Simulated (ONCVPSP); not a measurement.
Pseudopotential generation for Ce: ONCV, LDA (Perdew-Zunger), scalar-relativistic.

ONCVPSP 4.0.1 was run on this input:

```
# ATOM AND REFERENCE CONFIGURATION
# atsym  z   nc   nv     iexc    psfile
  Ce 58.00    9    5        3      upf
#
#   n    l    f
    1    0    2.00
    2    0    2.00
    2    1    6.00
    3    0    2.00
    3    1    6.00
    3    2   10.00
    4    0    2.00
    4    1    6.00
    4    2   10.00
    4    3    1.00
    5    0    2.00
    5    1    6.00
    5    2    1.00
    6    0    2.00
#
# PSEUDOPOTENTIAL AND OPTIMIZATION
# lmax
    3
#
#   l,   rc,      ep,       ncon, nbas, qcut
    0    2.55    0.00    3    6    6.30
    1    1.75    0.00    3    8    5.20
    2    2.75    0.00    4    7    3.30
    3    0.95    0.00    4    9   20.80
#
# LOCAL POTENTIAL
# lloc, lpopt,  rc(5),   dvloc0
    4    5    0.75    0.00
#
# VANDERBILT-KLEINMAN-BYLANDER PROJECTORs
# l, nproj, debl
    0    2    3.10
    1    2    3.30
    2    3    1.90
    3    2    0.70
#
# MODEL CORE CHARGE
# icmod, fcfact, rcfact
    1    0.45    0.00
#
# LOG DERIVATIVE ANALYSIS
# epsh1, epsh2, depsh
   -3.00    5.00    0.02
#
# OUTPUT GRID
# rlmax, drl
    6.00    0.01
#
# TEST CONFIGURATIONS
# ncnf
    4
# nvcnf
#   n    l    f
    5
    4    3    1.00
    5    0    2.00
    5    1    6.00
    5    2    1.00
    6    0    1.00
#
    5
    4    3    1.00
    5    0    2.00
    5    1    6.00
    5    2    1.00
    6    0    0.00
#
    5
    4    3    1.00
    5    0    2.00
    5    1    6.00
    5    2    0.00
    6    0    0.00
#
    5
    4    3    0.00
    5    0    2.00
    5    1    6.00
    5    2    0.00
    6    0    0.00
#
```

Command:

```bash
oncvpsp.x < Ce.dat > Ce.out
```

The program printed (shortened: citation, most of the input echo, consistency checks and plot data are left out):

```
ONCVPSP  (Optimized Norm-Conservinng Vanderbilt PSeudopotential)
scalar-relativistic version 4.0.1

#   n    l    f        energy (Ha)
    1    0    2.00    -1.4784218E+03
    2    0    2.00    -2.3675714E+02
    2    1    6.00    -2.1214501E+02
    3    0    2.00    -5.0964740E+01
    3    1    6.00    -4.3136582E+01
    3    2   10.00    -3.1987434E+01
    4    0    2.00    -1.0297981E+01
    4    1    6.00    -7.7403739E+00
    4    2   10.00    -4.0584536E+00
    4    3    1.00    -2.0615020E-01
    5    0    2.00    -1.4965310E+00
    5    1    6.00    -8.5622088E-01
    5    2    1.00    -1.1699193E-01
    6    0    2.00    -1.4280416E-01

Reference configufation results
  iterations    27
  all-electron total energy (Ha)   -8.85388840D+03

Begin loop to  construct optimized pseudo wave functions
and semi-local pseudopoentials for all angular momenta

Calculating optimized projector #   1

 for l=   0

    Fraction of norm inside rc  0.964861
    Optimizing pswf for qcut=   6.30 a_B^-1,  ecut=  19.86 Ha
    Residual kinetic energy error=  5.56D-08 Ha

    Energy error per electron        Cutoff
         Ha          eV             Ha
         0.01000     0.27211        7.01
         0.00100     0.02721        9.63
         0.00010     0.00272       11.58
         0.00001     0.00027       13.13

Calculating optimized projector #   2

 for l=   0

    Fraction of norm inside rc  0.085077
    Optimizing pswf for qcut=   6.30 a_B^-1,  ecut=  19.86 Ha
    Residual kinetic energy error=  1.77D-09 Ha

    Energy error per electron        Cutoff
         Ha          eV             Ha
         0.01000     0.27211        5.41
         0.00100     0.02721        9.10
         0.00010     0.00272       11.84
         0.00001     0.00027       13.99

   Wellstate for l =  1  n =  7
     eigenvalue =   2.4438
     asymptotic potential =   2.9438
     half-point radius =  3.3629

Calculating optimized projector #   1

 for l=   1

    Fraction of norm inside rc  0.536512
    Optimizing pswf for qcut=   5.19 a_B^-1,  ecut=  13.48 Ha
    Residual kinetic energy error=  4.39D-04 Ha

    Energy error per electron        Cutoff
         Ha          eV             Ha
         0.01000     0.27211        8.23
         0.00100     0.02721       12.13
         0.00010     0.00272       45.60
         0.00001     0.00027       96.87

Calculating optimized projector #   2

 for l=   1

    Fraction of norm inside rc  0.090290
    Optimizing pswf for qcut=   5.19 a_B^-1,  ecut=  13.48 Ha
    Residual kinetic energy error=  1.60D-03 Ha

    Energy error per electron        Cutoff
         Ha          eV             Ha
         0.01000     0.27211       10.54
         0.00100     0.02721       14.48
         0.00010     0.00272       39.85
         0.00001     0.00027       85.55

   Wellstate for l =  2  n =  7
     eigenvalue =   1.7830
     asymptotic potential =   2.2830
     half-point radius =  4.5751

   Wellstate for l =  2  n =  8
     eigenvalue =   3.6830
     asymptotic potential =   4.1830
     half-point radius =  4.3079

Calculating optimized projector #   1

 for l=   2

    Fraction of norm inside rc  0.522858
    Optimizing pswf for qcut=   3.30 a_B^-1,  ecut=   5.43 Ha
    Residual kinetic energy error=  1.69D-03 Ha

    Energy error per electron        Cutoff
         Ha          eV             Ha
         0.01000     0.27211        4.16
         0.00100     0.02721        5.89
         0.00010     0.00272       18.36
         0.00001     0.00027       22.60

Calculating optimized projector #   2

 for l=   2

    Fraction of norm inside rc  0.222787
    Optimizing pswf for qcut=   3.30 a_B^-1,  ecut=   5.43 Ha
    Residual kinetic energy error=  1.60D-02 Ha

    Energy error per electron        Cutoff
         Ha          eV             Ha
         0.01000     0.27211        5.75
         0.00100     0.02721        9.09
         0.00010     0.00272       19.33
         0.00001     0.00027       25.85

Calculating optimized projector #   3

 for l=   2

    Fraction of norm inside rc  0.204742
    Optimizing pswf for qcut=   3.30 a_B^-1,  ecut=   5.43 Ha
    Residual kinetic energy error=  3.77D-01 Ha

    Energy error per electron        Cutoff
         Ha          eV             Ha
         0.01000     0.27211        7.24
         0.00100     0.02721        9.26
         0.00010     0.00272       23.44
         0.00001     0.00027       36.90

   Wellstate for l =  3  n =  5
     eigenvalue =   0.4938
     asymptotic potential =   0.9938
     half-point radius =  5.6495

Calculating optimized projector #   1

 for l=   3

    Fraction of norm inside rc  0.498626
    Optimizing pswf for qcut=  20.79 a_B^-1,  ecut= 216.07 Ha
    Residual kinetic energy error=  5.43D-07 Ha

    Energy error per electron        Cutoff
         Ha          eV             Ha
         0.01000     0.27211      125.76
         0.00100     0.02721      150.02
         0.00010     0.00272      169.98
         0.00001     0.00027      186.44

Calculating optimized projector #   2

 for l=   3

    Fraction of norm inside rc  0.041175
    Optimizing pswf for qcut=  20.79 a_B^-1,  ecut= 216.07 Ha
    Residual kinetic energy error=  3.38D-09 Ha

    Energy error per electron        Cutoff
         Ha          eV             Ha
         0.01000     0.27211       97.17
         0.00100     0.02721      127.57
         0.00010     0.00272      152.09
         0.00001     0.00027      171.82

Construct Vanderbilt / Kleinmman-Bylander projectors

B matrix Hermiticity error, ll=   0
   1   2    9.5163E-05

  Orthonormal projector coefficients  1.6694E+01  2.0581E+00

B matrix Hermiticity error, ll=   1
   1   2   -3.6150E-04

  Orthonormal projector coefficients  1.5407E+01  1.4851E+00

B matrix Hermiticity error, ll=   2
   1   2   -1.0187E-04
   1   3    1.3238E-04
   2   3    1.5418E-04

  Orthonormal projector coefficients  1.1190E+01  4.3568E+00  1.2477E+00

B matrix Hermiticity error, ll=   3
   1   2    8.3155E-05

  Orthonormal projector coefficients -1.9428E+01 -4.3594E+00

Model core correction analysis
  based on d2Exc/dn_idn_j

d2excae - all-electron derivatives

   -1.780475D-02   -1.344179D-02   -1.062152D-02   -4.059694D-03
   -1.142286D-03
   -1.344118D-02   -2.335585D-02   -2.068678D-02   -8.668295D-03
   -1.623436D-03
   -1.062102D-02   -2.068692D-02   -2.037064D-02   -1.063279D-02
   -1.834805D-03
   -4.059651D-03   -8.668777D-03   -1.063323D-02   -8.364523D-03
   -1.803358D-03
   -1.142269D-03   -1.623432D-03   -1.834814D-03   -1.803483D-03
   -6.837586D-04

d2excps - pseudofunction derivatives with no core correction

   -8.985530D-02   -3.482658D-02   -1.919875D-02   -5.257630D-03
   -3.233858D-03
   -3.484515D-02   -3.104189D-02   -2.520184D-02   -9.711754D-03
   -2.395447D-03
   -1.920411D-02   -2.520227D-02   -2.408140D-02   -1.176616D-02
   -2.222512D-03
   -5.258227D-03   -9.712020D-03   -1.176638D-02   -8.848696D-03
   -1.883092D-03
   -3.235915D-03   -2.395511D-03   -2.222508D-03   -1.883215D-03
   -7.603282D-04

rms 2nd derivative error    1.598211E-02

Polynomial model core charge

d2excps - pseudofunction derivatives with core correction

   -2.490991D-02   -1.587247D-02   -1.158947D-02   -4.155031D-03
   -1.358209D-03
   -1.587180D-02   -2.132938D-02   -1.987905D-02   -8.697516D-03
   -1.525689D-03
   -1.158873D-02   -1.987893D-02   -2.071676D-02   -1.103455D-02
   -1.781966D-03
   -4.154999D-03   -8.698097D-03   -1.103523D-02   -8.653046D-03
   -1.808080D-03
   -1.358202D-03   -1.525700D-03   -1.782001D-03   -1.808210D-03
   -6.774412D-04

rms 2nd derivative error    1.676289E-03

Pseudoatom total energy  -39.165802

Diagnostic tests using Vanderbilt-Kleinman-Bylander pseudopotentials
  1 or more projectors used as specified by nproj input data

   l    rcore       rmatch      e in        delta e   norm test  slope test

   0   2.5520513   2.6295371  -1.4965310  -0.0000002   1.0001034   1.0000961
   0   2.5520513   2.6295371  -0.1428042   0.0000011   1.0000215   1.0000143

   1   1.7507197   1.8038754  -0.8562209   0.0000727   1.0001052   1.0003483
   1   1.7507197   1.8038754   2.4437791   0.0000060   1.0003746   1.0003746

   2   2.7584376   2.8421897  -0.1169919   0.0000013   1.0000356   1.0000520
   2   2.7584376   2.8421897   1.7830081   0.0000229   1.0001392   1.0001392
   2   2.7584376   2.8421897   3.6830081  -0.0000044   1.0003582   1.0003582

   3   0.9510921   0.9799693  -0.2061502   0.0001220   1.0002363   1.0000380
   3   0.9510921   0.9799693   0.4938498   0.0000097   1.0004608   1.0004608

 Testing for bound ghosts
   n   l    E NL Schr. Eq   E Basis Diag.   E Cutoff

       0                      -20.935955     19.83  WARNING - GHOST(-)
   1   0       -1.496531       -1.496503     19.83
   2   0       -0.142803       -0.128741     19.83

       1                       -6.527084     98.48  WARNING - GHOST(-)
   2   1       -0.856148       -0.855632     98.48

   3   2       -0.116991       -0.115249     45.21

   4   3       -0.206028       -0.172869    544.73

 Testing for highly-localized positive-energy ghosts
       l    <radius>/rc     E Basis Diag.   E Cutoff

       0        0.919040        3.103962     19.83  WARNING - GHOST(+)

       2        0.329414        5.569954     45.21  WARNING - GHOST(+)

Test configuration 0

   n   l     f        eae           eps        diff
   1   0  2.0000-1478.42181079
   2   0  2.0000 -236.75714388
   2   1  6.0000 -212.14500835
   3   0  2.0000  -50.96474001
   3   1  6.0000  -43.13658173
   3   2 10.0000  -31.98743437
   4   0  2.0000  -10.29798136
   4   1  6.0000   -7.74037385
   4   2 10.0000   -4.05845364
   4   3  1.0000   -0.20615020   -0.20602816    1.22D-04
   5   0  2.0000   -1.49653098   -1.49653120   -2.20D-07
   5   1  6.0000   -0.85622088   -0.85614813    7.27D-05
   5   2  1.0000   -0.11699193   -0.11699064    1.29D-06
   6   0  2.0000   -0.14280416   -0.14280302    1.15D-06

    Total energies and differences
      AE_ref= -8.85388840D+03  AE_tst= -8.85388840D+03  dif=  0.00D+00
      PS_ref= -3.91658021D+01  PS_tst= -3.91658021D+01  dif=  0.00D+00
      PSP excitation error=  0.00D+00

Test configuration 1

   n   l     f        eae           eps        diff
   1   0  2.0000-1478.64374282
   2   0  2.0000 -236.97821525
   2   1  6.0000 -212.36612668
   3   0  2.0000  -51.18565372
   3   1  6.0000  -43.35749784
   3   2 10.0000  -32.20833147
   4   0  2.0000  -10.51874330
   4   1  6.0000   -7.96111422
   4   2 10.0000   -4.27911939
   4   3  1.0000   -0.42603120   -0.42716643   -1.14D-03
   5   0  2.0000   -1.71627611   -1.71670068   -4.25D-04
   5   1  6.0000   -1.07502353   -1.07504632   -2.28D-05
   5   2  1.0000   -0.32169179   -0.32163005    6.17D-05
   6   0  1.0000   -0.32166780   -0.32169986   -3.21D-05

    Total energies and differences
      AE_ref= -8.85388840D+03  AE_tst= -8.85365796D+03  dif=  2.30D-01
      PS_ref= -3.91658021D+01  PS_tst= -3.89353102D+01  dif=  2.30D-01
      PSP excitation error= -5.65D-05

Test configuration 2

   n   l     f        eae           eps        diff
   1   0  2.0000-1478.90219410
   2   0  2.0000 -237.23539125
   2   1  6.0000 -212.62337056
   3   0  2.0000  -51.44243760
   3   1  6.0000  -43.61428591
   3   2 10.0000  -32.46511732
   4   0  2.0000  -10.77509353
   4   1  6.0000   -8.21741126
   4   2 10.0000   -4.53526489
   4   3  1.0000   -0.68052077   -0.68364981   -3.13D-03
   5   0  2.0000   -1.97008620   -1.97122693   -1.14D-03
   5   1  6.0000   -1.32655717   -1.32676768   -2.11D-04
   5   2  1.0000   -0.55240716   -0.55226201    1.45D-04

    Total energies and differences
      AE_ref= -8.85388840D+03  AE_tst= -8.85324099D+03  dif=  6.47D-01
      PS_ref= -3.91658021D+01  PS_tst= -3.85181907D+01  dif=  6.48D-01
      PSP excitation error= -2.02D-04

Test configuration 3

   n   l     f        eae           eps        diff
   1   0  2.0000-1479.29645256
   2   0  2.0000 -237.63300896
   2   1  6.0000 -213.02083271
   3   0  2.0000  -51.83690192
   3   1  6.0000  -44.00877198
   3   2 10.0000  -32.86026440
   4   0  2.0000  -11.16670396
   4   1  6.0000   -8.60883151
   4   2 10.0000   -4.92639129
   4   3  1.0000   -1.06508306   -1.06241029    2.67D-03
   5   0  2.0000   -2.34834358   -2.34779718    5.46D-04
   5   1  6.0000   -1.69393064   -1.69331314    6.17D-04

    Total energies and differences
      AE_ref= -8.85388840D+03  AE_tst= -8.85253033D+03  dif=  1.36D+00
      PS_ref= -3.91658021D+01  PS_tst= -3.78077411D+01  dif=  1.36D+00
      PSP excitation error=  8.57D-06

Test configuration 4

psatom: WARNING lschvkbb convergence error n,l,iter=   3   2   4
ea(ii),et,emin,emax -1.284701E-01 -1.413172E-01 -1.413172E-01 -1.413172E-01
run_config: WARNING for fully non-local PS atom, stg. 1
 WARNING no output for configuration 5
```

Note: ghosts flagged at negative energy: s at -569.7 eV, p at -177.6 eV; GHOST(+) flagged for s at 84.5 eV, d at 151.6 eV. A true bound ghost makes a file unfit for plane-wave use.

The run took about 8.4 s on one core of a shared server CPU.
